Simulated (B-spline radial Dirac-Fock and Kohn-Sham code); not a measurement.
## X-ray form factors of plutonium in several charge states

Method: Dirac-Fock densities. Computed with a radial B-spline solver.

Configurations: Pu²²⁺ [Xe] 4f14 5d4; Pu²³⁺ [Xe] 4f14 5d3; Pu²⁴⁺ [Xe] 4f14 5d2; Pu²⁹⁺ [Kr] 4d10 4f14 5s2 5p3; Pu³¹⁺ [Kr] 4d10 4f14 5s2 5p1; Pu³²⁺ [Kr] 4d10 4f14 5s2. The first column is f₀ of Pu²²⁺, the others are differences from it.

```csv
s (Å⁻¹),Pu²²⁺,Δ Pu²³⁺,Δ Pu²⁴⁺,Δ Pu²⁹⁺,Δ Pu³¹⁺,Δ Pu³²⁺
0,72.000,-1.000,-2.000,-7.000,-9.000,-10.000
0.05,71.797,-0.987,-1.974,-6.920,-8.902,-9.893
0.1,71.197,-0.948,-1.897,-6.686,-8.613,-9.578
0.15,70.219,-0.886,-1.775,-6.308,-8.148,-9.070
0.2,68.895,-0.804,-1.614,-5.809,-7.531,-8.396
0.25,67.269,-0.708,-1.424,-5.213,-6.792,-7.588
0.3,65.389,-0.602,-1.215,-4.550,-5.966,-6.684
0.35,63.311,-0.493,-0.999,-3.850,-5.091,-5.723
0.4,61.087,-0.385,-0.784,-3.145,-4.204,-4.746
0.45,58.773,-0.284,-0.582,-2.461,-3.337,-3.789
0.5,56.416,-0.192,-0.398,-1.822,-2.521,-2.885
0.6,51.741,-0.047,-0.106,-0.751,-1.129,-1.333
0.7,47.324,+0.040,+0.073,-0.012,-0.138,-0.214
0.8,43.303,+0.076,+0.150,+0.396,+0.440,+0.454
0.9,39.722,+0.075,+0.151,+0.530,+0.667,+0.731
1,36.558,+0.053,+0.109,+0.477,+0.642,+0.724
1.1,33.754,+0.024,+0.052,+0.324,+0.471,+0.546
1.2,31.250,-0.002,-0.002,+0.142,+0.244,+0.299
1.4,26.947,-0.032,-0.064,-0.143,-0.144,-0.141
1.6,23.403,-0.033,-0.067,-0.240,-0.305,-0.337
```
